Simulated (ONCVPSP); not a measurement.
# promethium (Pm): ONCV pseudisation with PBE, scalar-relativistic reference atom.

Pm (Z = 61), optimised norm-conserving Vanderbilt (ONCV), made with ONCVPSP 4.0.1 (PBE, scalar-relativistic). Core [Xe], reference 4f5 6s2. Waves: 6s: rc 3.95 bohr, ncon 4, nbas 7, qcut 2.1 1/bohr, 1 projector; p scattering state at 0.08 Ha: rc 4.20 bohr, ncon 3, nbas 7, qcut 2.1 1/bohr, 1 projector; d scattering state at 0.42 Ha: rc 4.05 bohr, ncon 4, nbas 7, qcut 2.2 1/bohr, 2 projectors, debl 0.7 Ha; 4f: rc 1.40 bohr, ncon 4, nbas 9, qcut 14.2 1/bohr, 2 projectors, debl 3.5 Ha. Local part: polynomial inside 1.35 bohr (lpopt 5, dvloc0 3 Ha). Core correction: none.

All-electron outer shells of the reference configuration (PBE, scalar-relativistic, ld1.x):

```tsv
shell	level (eV)	outermost node (bohr)	outermost maximum (bohr)
6s	-3.54	1.74	3.72
4f	-2.15	–	0.64
```

Q: Does the generator finish with these settings?

A: No. ONCVPSP 4.0.1 stopped with "ERROR pspot: first pseudo wave function has node, program will stop": the optimised pseudo-wave of the first projector has a node, so the radial equation cannot be inverted for a potential. It happened in the s channel.

Cost: the ONCVPSP run behind this lasted 0.8 s of wall time on one thread (processor not recorded).
